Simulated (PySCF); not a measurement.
Ligand exchange on a metal centre used in film growth or etching (Ti Cl-Br). Isolated molecules, 0 K electronic values unless said otherwise.

Quantity: redistribution energy (mixed species minus the weighted end members), in kcal/mol.

Level 1: B3LYP-D3(BJ)/def2-TZVP // BP86-D3(BJ)/def2-SVP (PySCF)
Level 2: BP86/6-31G* (LANL2DZ on Ti) // BP86-D3(BJ)/def2-SVP (PySCF)
Level 3: SVWN5/6-31G* (LANL2DZ on Ti) // BP86-D3(BJ)/def2-SVP (PySCF)
Level 4: frozen-core MP2/6-31G* (LANL2DZ on Ti) // BP86-D3(BJ)/def2-SVP (PySCF)

| species | level 2 | level 3 | level 4 |
|---|---|---|---|
| 3 of 4 Cl replaced by Br: [Ti(Cl)(Br)3] | -0.02 | -0.04 | 0.29 |
| 1 of 4 Cl replaced by Br: [Ti(Cl)3(Br)] | -0.04 | -0.05 | 0.29 |
| 2 of 4 Cl replaced by Br: [Ti(Cl)2(Br)2] | -0.03 | -0.04 | 0.39 |

Question: What does level 1 give for each?

Answer: 
- 3 of 4 Cl replaced by Br: [Ti(Cl)(Br)3]: 0.03
- 1 of 4 Cl replaced by Br: [Ti(Cl)3(Br)]: 0.03
- 2 of 4 Cl replaced by Br: [Ti(Cl)2(Br)2]: 0.05

All three are zero for practical purposes: hundredths of a kcal/mol are within the noise of integration grids and relaxed geometries, so neither their signs nor their order means anything. The same holds for levels 2 and 3.
